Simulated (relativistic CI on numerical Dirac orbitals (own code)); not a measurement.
Calculated at this level of theory: Dirac-Coulomb-Breit CI, KLI orbitals optimised for each configuration, QED by a radiative potential, unscaled Slater integrals (own radial code, finite nucleus).

Configuration list (outside the closed core [Ar] 3d10): 4s²4p⁶4d⁸, 4s²4p⁶4d⁷4f, 4s²4p⁵4d⁹, 4s²4p⁵4d⁸4f, 4s4p⁶4d⁹, 4s4p⁶4d⁸4f, 4s²4p⁶4d⁷5s, 4s²4p⁶4d⁶4f5s, 4s²4p⁶4d⁷5p, 4s²4p⁵4d⁸5s, 4s²4p⁶4d⁷5f, 4p⁶4d⁹4f, 4s²4p⁶4d⁶5s5p, 4s4p⁶4d⁷4f5s, 4s²4p⁵4d⁸5d, 4s²4p⁶4d⁷6p, 4s4p⁶4d⁸5p, 4s²4p⁶4d⁷6f, 4s²4p⁵4d⁸5g, 4p⁶4d⁹5p, 4s²4p⁵4d⁸6s, 4p⁶4d⁸4f5s, 4s²4p⁶4d⁷7p, 4p⁶4d¹⁰, 4p⁵4d¹⁰4f, 4p⁶4d⁹5s, 4p⁵4d¹⁰5s, 4p⁵4d⁹4f5s. Double excitations out of closed p, d and f shells are left out; levels of such configurations are missing from the list, as are those of other unlisted configurations, and high levels can miss mixing partners. These lack a partner that the ground configuration has and come out too high: 4s²4p⁵4d⁸5d, 4s²4p⁵4d⁸5g, 4s²4p⁵4d⁸6s.

At this charge energies of transitions that change n are usually good to better than 1 %, and those within a shell (Δn = 0) to a few per cent.

Outline of the computed level scheme of Pa XLVIII. Lowest level of each configuration: 4s²4p⁶4d⁸ ³F4 at 0.000 eV; 4s²4p⁶4d⁷4f ³G°4 at 273.651 eV; 4s²4p⁵4d⁹ ¹D°2 at 287.713 eV.

Some strong electric-dipole decays among the lowest 45 levels: 4s²4p⁶4d⁷4f ³P°1 → 4s²4p⁶4d⁸ ¹D2 (3.5e+11 s⁻¹); 4s²4p⁶4d⁷4f ³F°4 → 4s²4p⁶4d⁸ ³F4 (3.5e+11 s⁻¹); 4s²4p⁶4d⁷4f ³H°5 → 4s²4p⁶4d⁸ ³F4 (3.3e+11 s⁻¹); 4s²4p⁵4d⁹ ³D°3 → 4s²4p⁶4d⁸ ³F4 (3.1e+11 s⁻¹); 4s²4p⁶4d⁷4f ³D°2 → 4s²4p⁶4d⁸ ¹D2 (3.0e+11 s⁻¹); 4s²4p⁶4d⁷4f ³D°3 → 4s²4p⁶4d⁸ ¹D2 (4.8e+10 s⁻¹); 4s²4p⁵4d⁹ ¹D°2 → 4s²4p⁶4d⁸ ¹D2 (2.7e+10 s⁻¹); 4s²4p⁵4d⁹ ³D°3 → 4s²4p⁶4d⁸ ¹D2 (1.8e+10 s⁻¹).

LS names give the leading component of a level, which can be under half, so a name can repeat, a term be missing and a line seem to break the LS rules.

The run behind this took 5.4 s of wall time on one thread of Arm Neoverse V2. The host was shared with other jobs.
